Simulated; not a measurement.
Input:

Input:
```yaml
crystal:
  periodic: [false, false, false]
  atoms:
    - {symbol: B, position_ang: [-0.00000000, -0.00000000, -0.65016523]}
    - {symbol: F, position_ang: [0.00000000, 0.00000000, 0.56413896]}
    - {symbol: H, position_ang: [-0.00000000, -0.00000000, -1.82642451]}
basis:
  gaussian:
    orbitals: cc-pVTZ-DK
total_charge: 1
magnetization: {spin_polarized: false}
correlation: {method: ccsd_t, electrons: outside_noble_gas}
```

Question: Predict the final energy.

Answer: -124.88786 Eh (X2C-CCSD(T)/cc-pVTZ-DK). The basis has 74 functions.
